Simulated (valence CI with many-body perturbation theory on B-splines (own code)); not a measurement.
# E1 line list for Sg CII

Computed by valence CI with perturbative core correlation (CI+MBPT): three valence electrons over a frozen Dirac-Fock core [He], a basis of 11 s, 11 p, 10 d, 8 f, 5 g, 2 h functions for each j, with the one-electron correlation potential Σ1, the two-electron term Σ2, the three-electron term Σ3, Breit, model QED; selected CI, second order for the rest, scaled by the run's own slope (own B-spline code, finite nucleus).

The last digits are not significant, and no measured levels were compared; by estimate large intervals hold to a few tenths of a per cent, small ones and those within an open d or f shell to about a per cent.

Lines 201 to 250 of 585 in falling wavelength, among levels below 332100 × 10³ cm⁻¹, chosen from the strongest by gf and those to the six lowest levels. Wavelengths and rates use the calculated energies. Electric multipoles are in the length gauge with retardation, E1 and E2 with the static RPA response of the core. Weak lines are less certain than strong ones. Lines between different terms over intervals too small for the method are left out, as are lines whose strength nearly cancels. The highest levels of a list are the least certain.

Levels are named by their leading jj configuration (3d3/2^4 stands for four electrons in 3d with j = 3/2), which in mixed levels can hold well under half, so a name can repeat and another be missing. Letters in brackets count levels of one name in rising energy.

```csv
λ vac (nm),Upper,Lower,A (s⁻¹),S (a.u.)
0.3742,(2s 2p1/2 5f7/2) J=5/2,(2s 2p1/2 4d5/2) J=3/2,2.48e+14,3.84e-02
0.3741,(2p1/2^2 5f7/2) J=7/2,(2p1/2^2 4d5/2) J=5/2,2.79e+14,5.77e-02
0.3739,(2s 2p1/2 5f7/2) J=7/2 [b],(2s 2p1/2 4d5/2) J=5/2 [b],2.54e+14,5.25e-02
0.3739,(2s 2p1/2 5f7/2) J=5/2,(2s 2p1/2 4d5/2) J=5/2 [b],3.00e+13,4.64e-03
0.3737,(2s 2p1/2 5f7/2) J=7/2 [a],(2s 2p1/2 4d5/2) J=5/2 [a],2.77e+14,5.70e-02
0.3734,(2s 2p1/2 5f7/2) J=9/2,(2s 2p1/2 4d5/2) J=7/2,2.79e+14,7.17e-02
0.3733,(2s 2p1/2 5f7/2) J=7/2 [b],(2s 2p1/2 4d5/2) J=7/2,2.27e+13,4.66e-03
0.3733,(2s^2 5f7/2) J=7/2,(2s^2 4d5/2) J=5/2,2.78e+14,5.71e-02
0.3654,(2p1/2^2 5d3/2) J=3/2,(2p1/2^2 4p3/2) J=3/2,2.95e+13,2.85e-03
0.3649,(2s 2p1/2 5d3/2) J=5/2,(2s 2p1/2 4p3/2) J=5/2,2.56e+13,3.68e-03
0.3648,(2s 2p1/2 5d3/2) J=3/2 [a],(2s 2p1/2 4p3/2) J=3/2 [a],2.88e+13,2.77e-03
0.3642,(2s^2 5d3/2) J=3/2,(2s^2 4p3/2) J=3/2,2.95e+13,2.81e-03
0.3551,(2s 2p1/2 5f5/2) J=3/2,(2s 2p1/2 4d3/2) J=1/2,1.99e+14,1.75e-02
0.3548,(2s 2p1/2 5f5/2) J=5/2 [b],(2s 2p1/2 4d3/2) J=3/2 [b],2.18e+14,2.88e-02
0.3548,(2s 2p1/2 5f5/2) J=3/2,(2s 2p1/2 4d3/2) J=3/2 [b],6.35e+13,5.60e-03
0.3548,(2p1/2^2 5f5/2) J=5/2,(2p1/2^2 4d3/2) J=3/2,2.65e+14,3.50e-02
0.3544,(2s 2p1/2 5f5/2) J=5/2 [a],(2s 2p1/2 4d3/2) J=3/2 [a],2.60e+14,3.42e-02
0.3543,(2s^2 5f5/2) J=5/2,(2s^2 4d3/2) J=3/2,2.65e+14,3.48e-02
0.3542,(2s 2p1/2 5f5/2) J=7/2,(2s 2p1/2 4d3/2) J=5/2,2.64e+14,4.63e-02
0.3541,(2s 2p1/2 5f5/2) J=5/2 [b],(2s 2p1/2 4d3/2) J=5/2,4.32e+13,5.68e-03
0.3527,(2p1/2^2 5d5/2) J=5/2,(2p1/2^2 4p3/2) J=3/2,1.49e+14,1.93e-02
0.3523,(2s 2p1/2 5d5/2) J=3/2,(2s 2p1/2 4p3/2) J=1/2,1.12e+14,9.67e-03
0.3522,(2s 2p1/2 5d5/2) J=7/2,(2s 2p1/2 4p3/2) J=5/2,1.49e+14,2.57e-02
0.3522,(2s 2p1/2 5d5/2) J=5/2 [b],(2s 2p1/2 4p3/2) J=3/2 [b],1.26e+14,1.63e-02
0.3522,(2s 2p1/2 5d5/2) J=5/2 [a],(2s 2p1/2 4p3/2) J=3/2 [a],1.49e+14,1.93e-02
0.3522,(2s 2p1/2 5d5/2) J=3/2,(2s 2p1/2 4p3/2) J=3/2 [b],3.50e+13,3.01e-03
0.3521,(2s 2p1/2 5d5/2) J=5/2 [b],(2s 2p1/2 4p3/2) J=5/2,2.29e+13,2.97e-03
0.3518,(2s^2 5d5/2) J=5/2,(2s^2 4p3/2) J=3/2,1.49e+14,1.92e-02
0.3148,(2s 2p1/2 5p1/2) J=3/2,(2s 2p1/2 4s) J=1/2 [b],4.86e+13,3.00e-03
0.3144,(2p1/2^2 5p1/2) J=1/2,(2p1/2^2 4s) J=1/2,1.06e+14,3.25e-03
0.3135,(2s 2p1/2 5p1/2) J=1/2 [a],(2s 2p1/2 4s) J=1/2 [a],1.08e+14,3.30e-03
0.3135,(2s 2p1/2 5p1/2) J=3/2,(2s 2p1/2 4s) J=3/2,6.30e+13,3.83e-03
0.3129,(2s^2 5p1/2) J=1/2,(2s^2 4s) J=1/2,1.13e+14,3.41e-03
0.3126,(2s 2p1/2 5p1/2) J=1/2 [b],(2s 2p1/2 4s) J=3/2,9.71e+13,2.93e-03
0.2804,(2s 2p1/2 5d3/2) J=3/2 [b],(2s 2p1/2 4p1/2) J=1/2 [b],3.21e+13,1.40e-03
0.2796,(2p1/2^2 5d3/2) J=3/2,(2p1/2^2 4p1/2) J=1/2,6.82e+13,2.94e-03
0.2793,(2s 2p1/2 5d3/2) J=3/2 [a],(2s 2p1/2 4p1/2) J=1/2 [a],6.58e+13,2.83e-03
0.2792,(2s^2 5d3/2) J=3/2,(2s^2 4p1/2) J=1/2,5.88e+13,2.52e-03
0.2791,(2s 2p1/2 5d3/2) J=5/2,(2s 2p1/2 4p1/2) J=3/2,6.57e+13,4.23e-03
0.1998,(2p1/2^2 4p1/2) J=1/2,(2p1/2^2 3d3/2) J=3/2,1.63e+14,1.28e-03
0.1997,(2s^2 4p1/2) J=1/2,(2s^2 3d3/2) J=3/2,1.41e+14,1.10e-03
0.1996,(2s 2p1/2 4p1/2) J=1/2 [a],(2s 2p1/2 3d3/2) J=3/2 [a],1.57e+14,1.24e-03
0.1996,(2s 2p1/2 4p1/2) J=3/2,(2s 2p1/2 3d3/2) J=5/2,1.18e+14,1.85e-03
0.1992,(2s 2p1/2 4s) J=3/2,(2s 2p1/2 3p3/2) J=3/2 [b],9.55e+13,1.49e-03
0.1990,(2p1/2^2 4s) J=1/2,(2p1/2^2 3p3/2) J=3/2,4.25e+14,3.31e-03
0.1990,(2s 2p1/2 4s) J=1/2 [a],(2s 2p1/2 3p3/2) J=3/2 [a],4.29e+14,3.33e-03
0.1989,(2s 2p1/2 4s) J=3/2,(2s 2p1/2 3p3/2) J=5/2,3.28e+14,5.09e-03
0.1989,(2s 2p1/2 4s) J=1/2 [b],(2s 2p1/2 3p3/2) J=1/2,1.87e+14,1.45e-03
0.1987,(2s^2 4s) J=1/2,(2s^2 3p3/2) J=3/2,4.40e+14,3.41e-03
0.1987,(2s 2p1/2 4s) J=1/2 [b],(2s 2p1/2 3p3/2) J=3/2 [b],2.46e+14,1.90e-03
```

The calculation behind this took 1.8 min on one thread of Intel Xeon Platinum 8259CL (Skylake/Cascade Lake). The host was shared with other jobs.
